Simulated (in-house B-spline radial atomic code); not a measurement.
# Binding energies in neutral thorium

NIST's tabulated ground configuration is [Rn] 6d2 7s2; each binding energy is the energy of the ion with one electron taken from that subshell, relaxed, less that of the parent. Computed with a radial B-spline atomic code at the basis-set limit: Dirac-Hartree-Fock, average of configuration, Fermi nucleus of rms radius 5.7848 fm. Energies include first-order Breit, QED and recoil terms.

```
subshell  X-ray name  binding energy (eV)   -ε (eV)  relaxation (eV)
      1s           K               109651  110435.5            103.3
      2s          L1              20486.2   20641.3             62.0
   2p1/2          L2              19701.3   19861.6             67.7
   2p3/2          L3              16308.7   16424.5             62.1
      3s          M1               5200.1    5254.8             35.1
   3p1/2          M2               4846.3    4901.8             36.7
      4s          N1               1344.9    1365.8             16.3
   4p1/2          N2               1186.1    1206.8             16.5
   4p3/2          N3                982.3     999.1             14.8
   4f5/2          N6                353.4     368.3             15.2
   4f7/2          N7                344.2     358.6             15.0
      5s          O1                  307     314.8              6.8
   5p1/2          O2                244.3     251.7              6.6
   5p3/2          O3                198.1     204.3              5.9
      6s          P1                53.65     56.22             2.41
   6p1/2          P2                33.56     35.85             2.19
   6p3/2          P3                25.46     27.27             1.80
      7s           -                 5.41      5.70             0.27
      6d           -                 5.18      5.87             0.71
```

Relaxation = -ε minus the binding energy without Breit, QED and recoil terms.

Emission lines follow as differences of binding energies, with λ = 12398.42 eV·Å / E:

```tsv
line	holes	energy (eV)	wavelength (Å)
K-L3	1s → 2p3/2	93342.1	0.13283
K-L2	1s → 2p1/2	89949.5	0.13784
L3-M1	2p3/2 → 3s	11108.6	1.1161
```

**Question.** What screening constant σ does Moseley's law, E = (3/4)·13.6057 eV·(Z - σ)², need for K-L3?

**Answer.** σ = -5.64.

Moseley's non-relativistic formula needs a falling, then negative, screening constant for heavy elements, because relativity binds the 1s electron more strongly than the formula allows.

**Question.** What does it cost to remove two 2s electrons?

**Answer.** 41279 eV, which is 306.2 eV more than the two single binding energies together.

**Question.** What does it cost to remove both a 3s and a 4p1/2 electron?

**Answer.** 6434.3 eV, which is 48.06 eV more than the two single binding energies together.

Cost: 40 timed runs behind this needed 2 to 3.4 s of wall time each (median 3.1 s), on one thread (processor not recorded).
